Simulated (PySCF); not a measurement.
1,1-difluoro-2-methylprop-1-ene (C₄H₆F₂), SMILES CC(C)=C(F)F.

The structure is a stationary point at PBE0-D3(BJ)/def2-SVP.

Two levels are set side by side: TDA-PBE/def2-SVPD (PySCF) and TDA-B3LYP/def2-SVPD (PySCF). Vertical, same geometry. The lowest singlet is HOMO→LUMO+1 100 % with PBE and HOMO→LUMO 99 % with the other functional; states are paired by order. Differences are taken from unrounded values.

```tsv
quantity	TDA-B3LYP	TDA-PBE	TDA-PBE minus TDA-B3LYP
lowest singlet excitation (eV)	6.02	5.57	-0.45
lowest triplet excitation (TDA) (eV)	4.53	4.56	0.02
first bright state (f over 0.05) (eV)	7.81	7.41	-0.40
its oscillator strength	0.47	0.33	-0.14
```

A lower first singlet is the usual sign of a functional without exact exchange. Differences between two approximate levels are no errors against the true value.

Rough cost on one machine, each run with all the roots and properties that it gave: TDA-B3LYP against TDA-PBE about 2 times.
